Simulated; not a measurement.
`C[O][Ge]([OH])([F])[Cl]` + `N[SiH2]F` → `CN[SiH2]F` + `[OH][Ge]([OH])([F])[Cl]`  (substitution at a C–O bond)

Program: an electronic-structure code. Geometries: PBE0-D4/def2-TZVP. ΔE: electronic, gas phase. CBS: MP2 limit from def2 TZ/QZ plus the TZ coupled-cluster correction, frozen cores. Functionals use def2-TZVPP. B3LYP here is the variant with VWN-RPA as its local correlation; programs differ in this. For Ge outer-core shells are correlated without core-valence functions, which leaves a few kJ/mol of doubt a bond. Scalar relativity is left out up to krypton. One conformer a species, not always the lowest.

```csv
level,ΔE (kJ/mol),difference from CCSD(T)/CBS
PBE0-D4,-16.8,-2.4
B3LYP-D4,-12.4,2.0
ωB97M-V,-14.3,0.1
PBE,-16.6,-2.2
r2SCAN,-13.6,0.8
PBE0,-17.4,-3.0
MP2/def2-TZVPP,-16.2,-1.8
CCSD/def2-TZVPP,-14.0,0.4
HF/def2-QZVPP,-9.6,4.8
MP2/def2-QZVPP,-16.4,-2.0
CCSD(T)/CBS,-14.4,0
```

Largest T1 diagnostic among the species: 0.012.

In def2-TZVPP, CCSD(T) changes the Hartree–Fock value by −4.2 kJ/mol (the triples alone add +0.1 kJ/mol) and MP2 changes it by −6.4 kJ/mol.

CCSD(T)/CBS has its own doubt, a few kJ/mol and more with outer-core shells, so smaller differences from it don't rank the levels.

Wall times of runs on species here (7 to 10 atoms): PBE0-D4/def2-TZVPP single point (4 runs), 1.8 to 7.5 s each; PBE0-D4/def2-TZVP vibrational analysis (2 runs), 43 s to 3.2 min each. They ran on 2 threads of AMD EPYC 7R13 (where recorded). Some hosts were shared with other jobs. The program was a development build.
